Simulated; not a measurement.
Reactions of ClGaH4N2 (`[NH2][Ga]([NH2])[Cl]`).

Isolated molecules relaxed with PBE0-D4/def2-TZVP; ΔE leaves out vibrations. CBS: MP2 limit from def2 TZ/QZ plus the TZ coupled-cluster correction, frozen cores. This one scheme is used for every species. Functionals use def2-TZVPP. B3LYP here is the variant with VWN-RPA as its local correlation; programs differ in this. Elements past krypton have def2 core potentials. For Br, Cd, Ga outer-core shells are correlated without core-valence functions, which leaves a few kJ/mol of doubt a bond. Scalar relativity is left out up to krypton. Each species was taken in one conformer, which may not be the lowest.

```json
{"reaction": "`[NH2][Ga]([NH2])[Cl]` + H₂ → `[NH2][GaH][NH2]` + HCl", "B3LYP-D4 (kJ/mol)": "100", "ωB97M-V (kJ/mol)": "99", "PBE-D4 (kJ/mol)": "97", "CCSD(T)/CBS(def2) (kJ/mol)": "101"}
{"reaction": "`[NH2][Ga]([NH2])[Cl]` + `OC(O)(F)O[SiH3]` → `[NH2][Ga]([Cl])[O][SiH3]` + `NC(O)(O)F`", "B3LYP-D4 (kJ/mol)": "-45", "ωB97M-V (kJ/mol)": "-41", "PBE-D4 (kJ/mol)": "-42", "CCSD(T)/CBS(def2) (kJ/mol)": "-42"}
{"reaction": "`[NH2][Ga]([NH2])[Cl]` + H₂S → `[NH2][Ga]([NH2])[SH]` + HCl", "B3LYP-D4 (kJ/mol)": "37", "ωB97M-V (kJ/mol)": "38", "PBE-D4 (kJ/mol)": "32", "CCSD(T)/CBS(def2) (kJ/mol)": "34"}
{"reaction": "`[NH2][Ga]([NH2])[Cl]` + HCl → `[NH2][Ga]([Cl])[Cl]` + NH₃", "B3LYP-D4 (kJ/mol)": "-82", "ωB97M-V (kJ/mol)": "-82", "PBE-D4 (kJ/mol)": "-82", "CCSD(T)/CBS(def2) (kJ/mol)": "-77"}
{"reaction": "`[NH2][Ga]([NH2])[Cl]` + `[OH][Cd][Br]` → `[NH2][Ga]([NH2])[Br]` + `[OH][Cd][Cl]`", "B3LYP-D4 (kJ/mol)": "13", "ωB97M-V (kJ/mol)": "14", "PBE-D4 (kJ/mol)": "12", "CCSD(T)/CBS(def2) (kJ/mol)": "13"}
{"reaction": "`[NH2][Ga]([NH2])[Cl]` + H–F → `[NH2][Ga]([NH2])[F]` + HCl", "B3LYP-D4 (kJ/mol)": "31", "ωB97M-V (kJ/mol)": "32", "PBE-D4 (kJ/mol)": "33", "CCSD(T)/CBS(def2) (kJ/mol)": "37"}
{"reaction": "`[NH2][Ga]([NH2])[Cl]` + HBr → `[NH2][Ga]([Cl])[Br]` + NH₃", "B3LYP-D4 (kJ/mol)": "-93", "ωB97M-V (kJ/mol)": "-93", "PBE-D4 (kJ/mol)": "-93", "CCSD(T)/CBS(def2) (kJ/mol)": "-89"}
{"reaction": "`[NH2][Ga]([NH2])[Cl]` + H₂S → `[NH2][Ga]([SH])[Cl]` + NH₃", "B3LYP-D4 (kJ/mol)": "-57", "ωB97M-V (kJ/mol)": "-55", "PBE-D4 (kJ/mol)": "-61", "CCSD(T)/CBS(def2) (kJ/mol)": "-53"}
{"reaction": "`[NH2][Ga]([NH2])[Cl]` + CH₃OH → `C[O][Ga]([NH2])[NH2]` + HCl", "B3LYP-D4 (kJ/mol)": "73", "ωB97M-V (kJ/mol)": "77", "PBE-D4 (kJ/mol)": "74", "CCSD(T)/CBS(def2) (kJ/mol)": "72"}
```

Largest T1 diagnostic: 0.015, for `[OH][Cd][Cl]`.

Wall-clock times of runs on species here (2 to 12 atoms): PBE-D4/def2-TZVPP single point (21 runs), 0.1 to 16 s each on 2 to 4 threads; PBE0-D4/def2-TZVPP single point (21 runs), 0.05 to 12 s each on 2 to 4 threads; B97M-V/def2-TZVPP single point (20 runs), 0.15 to 24 s each on 2 to 4 threads; wB97M-V/def2-TZVPP single point (21 runs), 0.15 to 31 s each on 2 to 4 threads; CCSD(T)/def2-TZVPP single point (21 runs), 0.1 s to 7.4 min each on 2 to 4 threads, plus one NVIDIA H100 GPU for 2 of the runs; PBE0-D4/def2-TZVP vibrational analysis (20 runs), 0.15 s to 8.5 min each on 2 to 4 threads, plus one NVIDIA H100 GPU for one of the runs. They ran on various AMD EPYC, Arm Neoverse and Intel Xeon processors (where recorded). Some hosts and some GPUs were shared with other jobs. The program was a development build.
